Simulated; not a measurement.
Rn37+, configuration [Kr] 4d10 4f3. Calculated with a radial shooting solver on a logarithmic mesh with Libxc functionals: Dirac Kohn-Sham, relativistic LDA (MacDonald-Vosko exchange, VWN5 correlation), spin-unpolarised, spherical densities, finite nucleus; open shells fill j = l - 1/2 first; Fermi nuclear charge, rms radius 5.6915 fm.

Radial electron density D(r) = 4 pi r^2 rho(r):

r (bohr)  D(r) (e/bohr)
0.001063          17.28
0.001208          20.59
0.001362          24.20
0.001535          28.34
0.001731          33.05
0.001952          38.38
0.0022            44.35
0.002481          50.97
0.002797          58.22
0.003154          66.04
0.003556          74.33
0.004042          83.52
0.004557          92.23
0.005138          100.8
0.005793          108.8
0.006531          115.8
0.007364          121.6
0.008303          125.8
0.009362          128.0
0.01056           128.1
0.0119            126.4
0.01342           123.1
0.01525           118.9
0.0172            115.3
0.01939           113.4
0.02186           114.2
0.02465           118.7
0.02779           126.7
0.03133           137.3
0.03533           148.7
0.03983           158.2
0.04491           163.2
0.05104           161.8
0.05755           154.6
0.06489           144.3
0.07316           135.2
0.08249           131.5
0.093             135.0
0.1049            143.6
0.1182            151.5
0.1333            151.7
0.1503            140.1
0.1695            118.5
0.1926            93.02
0.2172            76.53
0.2448            72.01
0.2761            76.50
0.3113            81.57
0.3509            79.17
0.3957            66.74
0.4461            47.87
0.503             28.87
0.5672            14.45
0.6446            5.538
0.7268            1.797
0.8195           0.4589
0.9239          0.09001
1.042           0.01320
1.175          0.001406

D(r) has 4 maxima, at r = 0.0101, 0.0467, 0.126, 0.321 bohr, and minima at 0.0200, 0.0825, 0.241 bohr, inside which lie 2.05, 11.04, 29.58 electrons.

The run behind this took 0.12 s on one thread (processor not recorded).
